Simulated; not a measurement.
Species: U3+. Configuration: [Rn] 5f2.5 7s0.5 (fractional occupations, a model configuration).

Method: Dirac Kohn-Sham, exchange-only PBE, spin-unpolarised, spherical densities, finite nucleus; open shells fill j = l - 1/2 first; Fermi nuclear charge, rms radius 5.8571 fm; computed with a radial shooting solver on a logarithmic mesh with Libxc functionals.

Energy parts (hartree):
total: -28057.8644
kinetic: 34314.4085
electron-nucleus: -72284.7732
Hartree: 10384.4558
exchange: -471.9555

Orbitals (lengths in bohr, moments of r in powers of bohr):
| orbital | occ. | eigenvalue (hartree) | <r> | small-component weight |
|---|---|---|---|---|
| 1s1/2 | 2 | -4250.846 | 0.01366 | 1.27e-01 |
| 2s1/2 | 2 | -794.7019 | 0.05655 | 3.00e-02 |
| 2p1/2 | 2 | -767.1767 | 0.04577 | 3.02e-02 |
| 2p3/2 | 4 | -626.5443 | 0.05599 | 2.55e-02 |
| 3s1/2 | 2 | -201.2726 | 0.1472 | 1.03e-02 |
| 3p1/2 | 2 | -188.5692 | 0.1382 | 1.03e-02 |
| 3p3/2 | 4 | -156.1698 | 0.1566 | 8.89e-03 |
| 3d3/2 | 4 | -135.7380 | 0.1351 | 8.79e-03 |
| 3d5/2 | 6 | -129.1614 | 0.1405 | 8.44e-03 |
| 4s1/2 | 2 | -51.93301 | 0.3201 | 3.73e-03 |
| 4p1/2 | 2 | -46.17378 | 0.3183 | 3.64e-03 |
| 4p3/2 | 4 | -37.72703 | 0.3549 | 3.11e-03 |
| 4d3/2 | 4 | -28.47025 | 0.3517 | 2.90e-03 |
| 4d5/2 | 6 | -26.91613 | 0.3626 | 2.77e-03 |
| 4f5/2 | 6 | -14.75271 | 0.3521 | 2.43e-03 |
| 4f7/2 | 8 | -14.34788 | 0.3575 | 2.38e-03 |
| 5s1/2 | 2 | -12.22289 | 0.6680 | 1.20e-03 |
| 5p1/2 | 2 | -9.98199 | 0.6948 | 1.11e-03 |
| 5p3/2 | 4 | -7.98321 | 0.7738 | 9.25e-04 |
| 5d3/2 | 4 | -4.68522 | 0.8672 | 7.33e-04 |
| 5d5/2 | 6 | -4.38827 | 0.8952 | 6.94e-04 |
| 6s1/2 | 2 | -2.61227 | 1.462 | 2.97e-04 |
| 6p1/2 | 2 | -1.95323 | 1.622 | 2.41e-04 |
| 6p3/2 | 4 | -1.60917 | 1.834 | 1.90e-04 |
| 5f5/2 | 2.5 | -0.99882 | 1.376 | 3.16e-04 |
| 5f7/2 | 0 | -0.96555 | 1.409 | 3.03e-04 |
| 6d3/2 | 0 | -0.84848 | 2.504 | 9.98e-05 |
| 6d5/2 | 0 | -0.81788 | 2.592 | 9.32e-05 |
| 7s1/2 | 0.5 | -0.81699 | 3.304 | 6.42e-05 |
| 7p1/2 | 0 | -0.65397 | 3.781 | 5.03e-05 |
| 7p3/2 | 0 | -0.59055 | 4.142 | 4.37e-05 |
| 6f5/2 | 0 | -0.35133 | 4.986 | 3.01e-05 |
| 6f7/2 | 0 | -0.34895 | 5.027 | 3.03e-05 |

The highest occupied level is 7s1/2 at -22.231 eV. The configuration is held as typed, so some empty levels lie below it. The electron density at the nucleus is 6.135e+06 e/bohr^3. The density falls to 0.001 e/bohr^3 at r = 3.98 bohr.

Time and hardware: the calculation behind this took 0.23 s on one thread of Intel Xeon Platinum 8488C. The host was shared with other jobs.
